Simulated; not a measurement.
Nudged elastic band run: CH6BClO

input.yaml

```yaml
crystal:
  periodic: [false, false, false]
  atoms:
    - { symbol: B, position_ang: [0.004743, -0.226771, 0.376523] }
    - { symbol: C, position_ang: [0.067455, 0.262149, 1.87908] }
    - { symbol: H, position_ang: [-0.820876, -0.022991, 2.467949] }
    - { symbol: H, position_ang: [0.965139, -0.106562, 2.399307] }
    - { symbol: H, position_ang: [0.112387, 1.361202, 1.901439] }
    - { symbol: H, position_ang: [0.963441, -0.065643, -0.34317] }
    - { symbol: Cl, position_ang: [-1.593957, 0.160641, -0.502291] }
    - { symbol: O, position_ang: [-0.077662, -1.91137, 0.467605] }
    - { symbol: H, position_ang: [-0.377759, -2.198684, -0.410336] }
    - { symbol: H, position_ang: [-0.81411, -2.11837, 1.065596] }
basis:
  gaussian: { orbitals: def2-SVP }
hamiltonian:
  xc: r2scanh
neb:
  order_check: false
  images: 9
  f_tol: 0.03
  max_iterations: 60
  final_atoms:
    - { symbol: B, position_ang: [0.0570577, -0.69048301, -0.85480556] }
    - { symbol: C, position_ang: [-0.0575145, -0.01871903, 2.64701681] }
    - { symbol: H, position_ang: [-0.84615832, -0.12842923, 3.40042633] }
    - { symbol: H, position_ang: [0.86834578, 0.31039777, 3.13267599] }
    - { symbol: H, position_ang: [-0.36639304, 0.7264538, 1.90458079] }
    - { symbol: H, position_ang: [1.16888741, -0.25878669, -0.96893426] }
    - { symbol: Cl, position_ang: [-1.3295657, 0.37713913, -1.14799416] }
    - { symbol: O, position_ang: [-0.1255343, -1.97345038, -0.51789947] }
    - { symbol: H, position_ang: [-1.05362558, -2.22812048, -0.4466608] }
    - { symbol: H, position_ang: [0.11330156, -0.98240088, 2.15329632] }
  initial_path:
    images:
      - { positions_ang: [[0.004743, -0.226771, 0.376523], [0.067455, 0.262149, 1.87908], [-0.820876, -0.022991, 2.467949], [0.965139, -0.106562, 2.399307], [0.112387, 1.361202, 1.901439], [0.963441, -0.065643, -0.34317], [-1.593957, 0.160641, -0.502291], [-0.077662, -1.91137, 0.467605], [-0.377759, -2.198684, -0.410336], [-0.81411, -2.11837, 1.065596]] }
      - { positions_ang: [[-0.00136758, -0.18727132, 0.29748477], [0.05269294, 0.21808772, 1.88925151], [-0.85494044, -0.07576019, 2.4388653], [0.92980662, -0.21109984, 2.38289739], [0.12885849, 1.3053919, 1.97329688], [0.97037579, -0.05582855, -0.39949204], [-1.60414349, 0.10512036, -0.58782653], [-0.09912964, -1.85366656, 0.49021707], [-0.41758691, -2.20203451, -0.35571419], [-0.67576476, -1.90933801, 1.17272186]] }
      - { positions_ang: [[-0.00747817, -0.14777163, 0.21844653], [0.03793089, 0.17402643, 1.89942301], [-0.88900489, -0.12852938, 2.40978159], [0.89447423, -0.31563767, 2.36648779], [0.14532997, 1.2495818, 2.04515475], [0.97731057, -0.0460141, -0.45581408], [-1.61432999, 0.04959972, -0.67336206], [-0.12059727, -1.79596311, 0.51282914], [-0.45741482, -2.20538502, -0.30109239], [-0.53741953, -1.70030602, 1.27984771]] }
      - { positions_ang: [[-0.01358875, -0.10827195, 0.1394083], [0.02316883, 0.12996515, 1.90959452], [-0.92306933, -0.18129856, 2.38069789], [0.85914185, -0.42017551, 2.35007818], [0.16180146, 1.1937717, 2.11701263], [0.98424536, -0.03619965, -0.51213613], [-1.62451648, -0.00592092, -0.75889759], [-0.14206491, -1.73825967, 0.53544121], [-0.49724273, -2.20873554, -0.24647058], [-0.39907429, -1.49127404, 1.38697357]] }
      - { positions_ang: [[-0.01969934, -0.06877227, 0.06037007], [0.00840677, 0.08590386, 1.91976602], [-0.95713377, -0.23406775, 2.35161419], [0.82380946, -0.52471335, 2.33366858], [0.17827295, 1.1379616, 2.18887051], [0.99118014, -0.0263852, -0.56845817], [-1.63470298, -0.06144156, -0.84443312], [-0.16353254, -1.68055623, 0.55805328], [-0.53707064, -2.21208605, -0.19184878], [-0.26072905, -1.28224205, 1.49409943]] }
      - { positions_ang: [[-0.02580992, -0.02927258, -0.01866816], [-0.00635528, 0.04184258, 1.92993753], [-0.99119821, -0.28683694, 2.32253048], [0.78847708, -0.62925119, 2.31725897], [0.19474443, 1.0821515, 2.26072838], [0.99811493, -0.01657076, -0.62478021], [-1.64488947, -0.11696221, -0.92996865], [-0.18500018, -1.62285278, 0.58066535], [-0.57689855, -2.21543656, -0.13722697], [-0.12238381, -1.07321006, 1.60122528]] }
      - { positions_ang: [[-0.0092364, -0.16151467, -0.18589564], [-0.01658713, 0.02973026, 2.07335339], [-0.96219023, -0.2551554, 2.53810965], [0.80445082, -0.4413214, 2.48034237], [0.08251694, 1.01101196, 2.18949886], [1.03226942, -0.06501394, -0.69361102], [-1.58182472, -0.01814194, -0.97357376], [-0.173107, -1.6929723, 0.36095239], [-0.67224396, -2.21797335, -0.19911374], [-0.07524674, -1.05504823, 1.71163949]] }
      - { positions_ang: [[0.00733712, -0.29375675, -0.35312312], [-0.02681897, 0.01761794, 2.21676924], [-0.93318226, -0.22347386, 2.75368882], [0.82042456, -0.2533916, 2.64342578], [-0.02971056, 0.93987242, 2.11826935], [1.06642392, -0.11345713, -0.76244183], [-1.51875997, 0.08067833, -1.01717886], [-0.16121383, -1.76309182, 0.14123942], [-0.76758936, -2.22051013, -0.2610005], [-0.02810967, -1.03688639, 1.8220537]] }
      - { positions_ang: [[0.02391065, -0.42599884, -0.5203506], [-0.03705082, 0.00550562, 2.3601851], [-0.90417428, -0.19179232, 2.96926799], [0.8363983, -0.06546181, 2.80650918], [-0.14193805, 0.86873288, 2.04703983], [1.10057842, -0.16190032, -0.83127264], [-1.45569521, 0.17949859, -1.06078396], [-0.14932065, -1.83321134, -0.07847354], [-0.86293477, -2.22304691, -0.32288727], [0.01902741, -1.01872455, 1.93246791]] }
      - { positions_ang: [[0.04048417, -0.55824092, -0.68757808], [-0.04728266, -0.0066067, 2.50360096], [-0.8751663, -0.16011077, 3.18484716], [0.85237204, 0.12246798, 2.96959258], [-0.25416555, 0.79759334, 1.97581031], [1.13473292, -0.21034351, -0.90010345], [-1.39263046, 0.27831886, -1.10438906], [-0.13742748, -1.90333086, -0.2981865], [-0.95828017, -2.2255837, -0.38477403], [0.06616448, -1.00056272, 2.04288211]] }
      - { positions_ang: [[0.0570577, -0.69048301, -0.85480556], [-0.0575145, -0.01871903, 2.64701681], [-0.84615832, -0.12842923, 3.40042633], [0.86834578, 0.31039777, 3.13267599], [-0.36639304, 0.7264538, 1.90458079], [1.16888741, -0.25878669, -0.96893426], [-1.3295657, 0.37713913, -1.14799416], [-0.1255343, -1.97345038, -0.51789947], [-1.05362558, -2.22812048, -0.4466608], [0.11330156, -0.98240088, 2.15329632]] }
```

Command:

```bash
$ dft run input.yaml --threads 2 --pin off --max-ram 3072MiB --backend cpu --events-out ev --progress --plain --runs-dir out
```

Output, in part (warnings, iteration lines, the closing report on the highest movable image, with atoms numbered from 0):

```
NEB end point (image 0): max|allowed force component| = 2.576e-2 eV/Å (the criterion of neb.relax_end_points is 1.000e-2)
NEB end point (image 10): max|allowed force component| = 4.820e-3 eV/Å (the criterion of neb.relax_end_points is 1.000e-2)
NEB iter   1: max|band force component| = 9.880e0 eV/Å  barrier→ = 4.0335 eV  barrier← = 5.0467 eV  Δτ_max = 0.2000 Å  (278 SCF iters)
NEB iter   2: max|band force component| = 3.746e0 eV/Å  barrier→ = 2.2504 eV  barrier← = 3.2636 eV  Δτ_max = 0.1989 Å  (261 SCF iters)
NEB iter   3: max|band force component| = 2.139e0 eV/Å  barrier→ = 1.7591 eV  barrier← = 2.7724 eV  Δτ_max = 0.2000 Å  (269 SCF iters)
NEB iter   4: max|band force component| = 5.125e0 eV/Å  barrier→ = 1.7188 eV  barrier← = 2.7320 eV  Δτ_max = 0.1039 Å  (259 SCF iters)
NEB iter   5: max|band force component| = 3.310e0 eV/Å  barrier→ = 1.6399 eV  barrier← = 2.6532 eV  Δτ_max = 0.1017 Å  (248 SCF iters)
NEB iter   6: max|band force component| = 1.491e0 eV/Å  barrier→ = 1.3938 eV  barrier← = 2.4070 eV  Δτ_max = 0.1659 Å  (252 SCF iters)
NEB iter   7: max|band force component| = 2.159e0 eV/Å  barrier→ = 1.0731 eV  barrier← = 2.0864 eV  Δτ_max = 0.0801 Å  (252 SCF iters)
NEB iter   8: max|band force component| = 5.128e-1 eV/Å  barrier→ = 0.9973 eV  barrier← = 2.0106 eV  Δτ_max = 0.0868 Å  (242 SCF iters)
NEB iter   9: max|band force component| = 1.270e0 eV/Å  barrier→ = 1.0385 eV  barrier← = 2.0517 eV  CI = image 4  Δτ_max = 0.1501 Å  (253 SCF iters)
NEB iter  10: max|band force component| = 7.475e-1 eV/Å  barrier→ = 1.2444 eV  barrier← = 2.2576 eV  CI = image 4  Δτ_max = 0.0965 Å  (256 SCF iters)
NEB iter  11: max|band force component| = 3.445e-1 eV/Å  barrier→ = 1.2252 eV  barrier← = 2.2384 eV  CI = image 4  Δτ_max = 0.0375 Å  (245 SCF iters)
NEB iter  12: max|band force component| = 2.302e-1 eV/Å  barrier→ = 1.2212 eV  barrier← = 2.2344 eV  CI = image 4  Δτ_max = 0.0830 Å  (248 SCF iters)
NEB iter  13: max|band force component| = 8.036e-2 eV/Å  barrier→ = 1.2201 eV  barrier← = 2.2334 eV  CI = image 4  Δτ_max = 0.0172 Å  (238 SCF iters)
NEB iter  14: max|band force component| = 5.338e-2 eV/Å  barrier→ = 1.2198 eV  barrier← = 2.2331 eV  CI = image 4  Δτ_max = 0.0053 Å  (232 SCF iters)
NEB iter  15: max|band force component| = 2.405e-2 eV/Å  barrier→ = 1.2197 eV  barrier← = 2.2330 eV  CI = image 4  Δτ_max = 0.0000 Å  (431 SCF iters)
Total energy: -16371.09330959 eV, -601.6265824017 hartree
Atom 0 at     0.023451    -0.368975     0.162595 Å, force    -0.010568     0.013676    -0.024855 eV/Å
Atom 1 at    -0.046028    -0.017578     1.898887 Å, force     0.002012     0.005630     0.025617 eV/Å
Atom 2 at    -0.955657    -0.222839     2.485818 Å, force     0.000693     0.000990    -0.002319 eV/Å
Atom 3 at     0.855130    -0.218358     2.494684 Å, force    -0.000861     0.000843    -0.001883 eV/Å
Atom 4 at    -0.063899     1.060499     1.694376 Å, force    -0.000729     0.000344    -0.000541 eV/Å
Atom 5 at     1.055251     0.073100    -0.266952 Å, force     0.000750    -0.003442     0.002406 eV/Å
Atom 6 at    -1.513193     0.225665    -0.622394 Å, force     0.007888    -0.003583     0.002432 eV/Å
Atom 7 at     0.023125    -1.917833     0.235033 Å, force    -0.001007    -0.007261    -0.005051 eV/Å
Atom 8 at    -0.836496    -2.239668    -0.068668 Å, force     0.001887    -0.000685     0.003125 eV/Å
Atom 9 at    -0.112882    -1.240413     1.288322 Å, force    -0.000065    -0.006512     0.001069 eV/Å
Dipole moment:    -0.073934    -0.215080     0.467597 e Å
```

The run converged. A vibrational analysis at the climbing image gives one clearly imaginary mode, 1320i cm⁻¹: a first-order saddle point. The orbitals stay closed-shell, which can raise the energy where a bond breaks towards radicals; this wasn't checked here.

Final band (atoms are numbered from 1 in the order of the input):

```json
{"image": "0", "path coordinate (Å)": "0.00", "energy (eV)": "0.00", "B1–C2 (Å)": "1.58", "O8–H10 (Å)": "0.97", "C2–H10 (Å)": "2.67"}
{"image": "1", "path coordinate (Å)": "0.47", "energy (eV)": "0.01", "B1–C2 (Å)": "1.58", "O8–H10 (Å)": "0.97", "C2–H10 (Å)": "2.52"}
{"image": "2", "path coordinate (Å)": "0.94", "energy (eV)": "0.07", "B1–C2 (Å)": "1.59", "O8–H10 (Å)": "0.97", "C2–H10 (Å)": "2.26"}
{"image": "3", "path coordinate (Å)": "1.41", "energy (eV)": "0.51", "B1–C2 (Å)": "1.63", "O8–H10 (Å)": "0.99", "C2–H10 (Å)": "1.80"}
{"image": "4", "path coordinate (Å)": "1.88", "energy (eV)": "1.22", "B1–C2 (Å)": "1.77", "O8–H10 (Å)": "1.26", "C2–H10 (Å)": "1.37"}
{"image": "5", "path coordinate (Å)": "2.38", "energy (eV)": "0.26", "B1–C2 (Å)": "2.13", "O8–H10 (Å)": "1.69", "C2–H10 (Å)": "1.13"}
{"image": "6", "path coordinate (Å)": "2.88", "energy (eV)": "-0.56", "B1–C2 (Å)": "2.55", "O8–H10 (Å)": "2.01", "C2–H10 (Å)": "1.09"}
{"image": "7", "path coordinate (Å)": "3.37", "energy (eV)": "-0.88", "B1–C2 (Å)": "2.89", "O8–H10 (Å)": "2.28", "C2–H10 (Å)": "1.09"}
{"image": "8", "path coordinate (Å)": "3.87", "energy (eV)": "-0.99", "B1–C2 (Å)": "3.20", "O8–H10 (Å)": "2.57", "C2–H10 (Å)": "1.10"}
{"image": "9", "path coordinate (Å)": "4.37", "energy (eV)": "-1.01", "B1–C2 (Å)": "3.47", "O8–H10 (Å)": "2.81", "C2–H10 (Å)": "1.10"}
{"image": "10", "path coordinate (Å)": "4.87", "energy (eV)": "-1.01", "B1–C2 (Å)": "3.57", "O8–H10 (Å)": "2.86", "C2–H10 (Å)": "1.10"}
```

The run took 3.6 min on 2 threads of Intel(R) Xeon(R) 6975P-C (Granite Rapids), with other jobs on the host, peak memory 0.21 GiB.
